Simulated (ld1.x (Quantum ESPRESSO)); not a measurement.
Logarithmic derivatives: Li, RRKJ

| Property | Result |
| --- | --- |
| Element | lithium (Li) |
| Generator | ld1.x (Quantum ESPRESSO) 7.5 |
| Type | norm-conserving RRKJ (Kleinman–Bylander form) |
| Functional | PBE |
| Relativity | scalar-relativistic |
| Frozen core | none |
| Valence charge | 3 |
| Reference configuration | 1s2 2s1 2p0 |
| Partial waves | 2p (bound, empty): rc 4.20 bohr; 1s (bound): rc 0.45 bohr |
| Local potential | the s channel |
| Core correction | none |
| rho0 | 0.02 |

Occupied shells without a wave of their own: 2s. They enter only through the test configuration that unscreens the potential.

The phase is arctan(r·u′/u) with u = r·R(r), unwrapped; energies in Ry, scanned from -6 to 5 Ry. A pole is an energy at which the radial function vanishes at the test radius. The pseudo phase is shifted by a multiple of π to meet the all-electron one at the reference energy, and phase errors are pseudo minus all-electron; the curves can meet again beyond the range given. Levels narrower than the energy grid can be missing from the lists of poles.

**Question.** For each channel, where are the poles, and over which energies does the pseudopotential scatter like the atom?

**Answer.**

```csv
channel,radius (bohr),reference energy (Ry),"poles, all-electron","poles, pseudo",unbroken range about the reference energy with phases within 0.05 rad,phase error 1 Ry above the reference energy (rad)
s,4.57,-3.81,"0.07, 1.95, 4.94","0.07, 1.95, 4.95",the whole range,+0.000
p,4.57,-0.08,"0.24, 1.80, 4.39","0.25, 2.46",below 0.6,+0.857
```

Phases in the p channel:

```
E (Ry)  all-electron  pseudo
 -6.00         1.480   1.480
 -5.74         1.478   1.478
 -5.48         1.476   1.476
 -5.22         1.474   1.474
 -4.96         1.471   1.471
 -4.70         1.468   1.468
 -4.44         1.465   1.465
 -4.18         1.462   1.462
 -3.92         1.458   1.458
 -3.66         1.454   1.454
 -3.40         1.450   1.449
 -3.14         1.444   1.444
 -2.88         1.438   1.438
 -2.62         1.432   1.431
 -2.36         1.424   1.423
 -2.10         1.414   1.414
 -1.84         1.402   1.402
 -1.58         1.387   1.387
 -1.32         1.368   1.367
 -1.06         1.340   1.339
 -0.80         1.296   1.295
 -0.54         1.210   1.210
 -0.28         0.946   0.946
 -0.02        -0.892  -0.891
  0.24        -1.568  -1.563
  0.50        -1.782  -1.756
  0.76        -2.195  -2.008
  1.02        -4.002  -3.016
  1.28        -4.506  -4.239
  1.54        -4.640  -4.501
  1.80        -4.713  -4.601
  2.06        -4.772  -4.657
  2.32        -4.840  -4.695
  2.58        -4.960  -4.725
  2.84        -5.395  -4.752
  3.10        -7.211  -4.779
  3.36        -7.625  -4.810
  3.62        -7.735  -4.848
  3.88        -7.790  -4.904
  4.14        -7.826  -5.005
  4.40        -7.854  -5.262
  4.66        -7.881  -6.305
  4.92        -7.909  -7.332
```

Run time: the calculation behind this needed 2.1 s (wall time) on one thread (processor not recorded).
